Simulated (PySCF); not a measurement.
**Dipole moment and polarisability of `C=C(NC=O)OC`**

C₄H₇NO₂.
Geometry (GFN2-xTB, Å), atoms numbered from 1 in this order:
```
atom  x, y, z in Å
C1     0.202    1.286    0.216
C2     0.072   -0.018    0.006
N3     1.120   -0.950    0.024
C4     2.436   -0.722    0.250
O5     2.959    0.335    0.483
O6    -1.082   -0.705   -0.263
C7    -2.276    0.038   -0.330
H8    -0.635    1.955    0.191
H9     1.169    1.701    0.418
H10    0.808   -1.893   -0.160
H11    3.009   -1.667    0.195
H12   -3.063   -0.681   -0.550
H13   -2.487    0.532    0.623
H14   -2.231    0.788   -1.125
```

Level: CAM-B3LYP/def2-SVPD (PySCF), static field, nuclei fixed, core orbitals frozen in the response. The polarisability tensor in these axes (au):

```
x   80.79 -1.87  4.94
y   -1.87 70.22  3.38
z    4.94  3.38 46.48
```

What are the eigenvalues, a third of the trace, and Δα (Δα² = ½Σ(αi − αj)² over the three pairs)?

Principal values 45.26, 70.57 and 81.66 au; mean 65.83 au = 9.76 Å³ = 10.85 × 10⁻⁴⁰ C²·m²/J; Δα = 32.32 au (49 % of the mean).

What is the dipole moment, and where does it point?

(-3.11, -2.12, -0.77) D, 3.84 D in size, pointing from the negative to the positive side. Measured along this direction, the outermost atoms are O5 at the negative end and H12 at the positive end.

Find the Langevin capture rate constant for NH4+ (18.034 u) meeting this molecule (101.048 u), k = 2.342 × 10⁻⁹ cm³/s × √(α in Å³ / reduced mass in u).

The reduced mass is 15.30 u, so k = 1.87 × 10⁻⁹ cm³/s. The formula leaves out the permanent dipole, which adds to the capture rate.

Give the eigenvalues of the traceless quadrupole moment Θ = ½Σq(3rr − r²1), origin at the centre of nuclear charge.

-10.02, -2.64, 12.65 D·Å. The values depend on the origin, since the dipole doesn't vanish. The electronic extent ⟨r²⟩ about the same centre is 887 bohr², a root-mean-square distance of 2.14 Å for the 54 electrons.

What depolarisation ratio follows for Rayleigh scattering of linearly polarised light, taking the static tensor?

ρ = 3Δα²/(45ᾱ² + 4Δα²) = 3132.8/(195028 + 4177.1) = 0.0157.

In TDDFT the mean static polarisability is Σ f/ω² over all singlet excitations (ω in hartree). How much of it do the 8 lowest give? Their energies (eV) and oscillator strengths: 5.45, 0.0015; 5.99, 0.1775; 6.26, 0.0071; 6.82, 0.0353; 7.19, 0.0014; 7.45, 0.0215; 7.57, 0.0171; 7.66, 0.0497.

They add up to 5.55 au, 8.4 % of the 65.83 au; the largest single term is 3.67 au, from the state at 5.99 eV. Terms in order: 0.04, 3.67, 0.13, 0.56, 0.02, 0.29, 0.22, 0.63 au. Higher excitations give the rest. The strengths listed sum to 0.311.

The structure is a single GFN2-xTB conformer in the gas phase; no vibrational or solvent corrections.

The run behind these numbers computed excited states as well. The run took 69 s of wall time (grids of density and orbitals included) on an Arm Neoverse N1 with one thread, shared host with 64 logical CPUs at a one-minute load of 57, and the process peaked at 0.91 GiB of memory.
